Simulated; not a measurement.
`[OH][In]([OH])[O][SiH3]` + `C[CH2][GeH]` → `C[CH2][In]([OH])[OH]` + `[SiH3][O][GeH]`  (redistribution)

Computed with an electronic-structure code on PBE0-D4/def2-TZVP structures; ΔE is electronic, products minus reactants. CBS: MP2 limit from def2 TZ/QZ plus the TZ coupled-cluster correction, frozen cores. DFT in def2-TZVPP. HSE06 is defined as in plane-wave codes. def2 core potentials past Kr. For Ge, In outer-core shells are correlated without core-valence functions, which leaves a few kJ/mol of doubt a bond. Scalar relativity is left out up to krypton. One conformer a species, not always the lowest.

```json
{"level": "PBE-D4", "ΔE (kJ/mol)": "-65.6"}
{"level": "PBE0-D4", "ΔE (kJ/mol)": "-59.9"}
{"level": "HSE06-D4", "ΔE (kJ/mol)": "-59.9"}
{"level": "CAM-B3LYP-D4", "ΔE (kJ/mol)": "-63.8"}
{"level": "PBE", "ΔE (kJ/mol)": "-66.4"}
{"level": "HSE06", "ΔE (kJ/mol)": "-60.5"}
{"level": "CCSD/def2-TZVPP", "ΔE (kJ/mol)": "-55.5"}
{"level": "HF/def2-QZVPP", "ΔE (kJ/mol)": "-50.3"}
```

(1) What does CCSD(T)/CBS give? (Best estimate.)

Largest T1 diagnostic among the species: 0.016.

Results:

(1) The calculation gave: -54.0 kJ/mol. The listed levels differ from it by -11.6, -5.9, -5.9, -9.8, -12.4, -6.5, -1.5, 3.7 kJ/mol.

From BLYP to BHLYP (50 % exact exchange), in def2-TZVPP and without D4, ΔE moves by +11.5 kJ/mol. Leaving LDA and LC-ωPBE aside and taking each functional with its dispersion term where it has one, the values, not all of them listed here, spread over 14.0 kJ/mol, from BLYP-D4 to PBE-QIDH. LDA lies −3.2 kJ/mol from PBE without D4. In def2-TZVPP, CCSD(T) changes the Hartree–Fock value by −6.4 kJ/mol (the triples alone add −0.9 kJ/mol) and MP2 changes it by −10.5 kJ/mol.

CCSD(T)/CBS has its own doubt, a few kJ/mol and more with outer-core shells, so smaller differences from it don't rank the levels.

Wall times of runs on species here (7 to 12 atoms): BLYP-D4/def2-TZVPP single point (4 runs), 0.55 to 2.7 s each; PBE0-D4/def2-TZVPP single point (4 runs), 0.75 to 3.8 s each; MP2/def2-QZVPP single point (4 runs), 6 to 41 s each; CCSD(T)/def2-TZVPP single point (4 runs), 14 s to 7.2 min each. They ran on 2 to 4 threads of AMD EPYC 9R45 or Arm Neoverse V1 (where recorded). Some hosts were shared with other jobs. The program was a development build.
